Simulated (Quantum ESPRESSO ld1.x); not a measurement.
The numbers below are computed, except where a source is named.
Fm XV, configuration [Hg] 5f5 6p1. Level of theory: Dirac Kohn-Sham, PBEsol, spin-unpolarised, spherical densities, point nucleus; open shells are shared between the two j in proportion to 2j + 1 (ld1.x of Quantum ESPRESSO 7.5).

Unscreened Slater integrals over Kohn-Sham orbitals (cm^-1). Large and small components are both included.

| integral | value |
|---|---|
| F0(6p3/2,6p3/2) | 153800 |
| F2(6p3/2,6p3/2) | 84747 |
| F0(6p3/2,5f7/2) | 175960 |
| F2(6p3/2,5f7/2) | 76199 |
| G2(6p3/2,5f7/2) | 35701 |
| G4(6p3/2,5f7/2) | 29610 |
| F0(6p3/2,5f5/2) | 176560 |
| F2(6p3/2,5f5/2) | 75575 |
| G2(6p3/2,5f5/2) | 34383 |
| G4(6p3/2,5f5/2) | 28712 |
| F0(6p3/2,6p1/2) | 161180 |
| G2(6p3/2,6p1/2) | 81781 |
| F0(6p3/2,6s1/2) | 164560 |
| G1(6p3/2,6s1/2) | 98320 |
| F0(5f7/2,5f7/2) | 228090 |
| F2(5f7/2,5f7/2) | 118530 |
| F4(5f7/2,5f7/2) | 79734 |
| F6(5f7/2,5f7/2) | 59501 |
| F0(5f7/2,5f5/2) | 229680 |
| F2(5f7/2,5f5/2) | 119250 |
| F4(5f7/2,5f5/2) | 80197 |
| G2(5f7/2,5f5/2) | 119010 |
| G4(5f7/2,5f5/2) | 80060 |
| G6(5f7/2,5f5/2) | 59742 |
| F0(5f7/2,6p1/2) | 189910 |
| G4(5f7/2,6p1/2) | 41668 |
| F0(5f7/2,6s1/2) | 196930 |
| G3(5f7/2,6s1/2) | 53661 |
| F0(5f5/2,5f5/2) | 231310 |
| F2(5f5/2,5f5/2) | 120050 |
| F4(5f5/2,5f5/2) | 80729 |
| F0(5f5/2,6p1/2) | 190670 |
| G2(5f5/2,6p1/2) | 51690 |
| F0(5f5/2,6s1/2) | 197790 |
| G3(5f5/2,6s1/2) | 52289 |
| F0(6p1/2,6p1/2) | 170620 |
| F0(6p1/2,6s1/2) | 174990 |
| G1(6p1/2,6s1/2) | 121910 |
| F0(6s1/2,6s1/2) | 179870 |

The calculation behind this took 0.88 s (wall time) on one thread (processor not recorded).
